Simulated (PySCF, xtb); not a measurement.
C3H6FNSi, SMILES F/C=C1/CN[SiH2]1.

GFN2-xTB (xtb 6.7.1) at its own geometry gives an orbital gap of 3.85 eV and a dipole moment of 2.71 D.

The structure is a stationary point at r2SCAN-D4/def2-SVP. The structure was generated by enumeration; whether it is a known compound was not checked.

Task: What does B3LYP/def2-TZVP in PySCF give? (Estimate from the structure and the level; the computed values follow.)

Result: gap 6.10 eV (levels -6.54 and -0.45 eV), dipole 2.18 D.
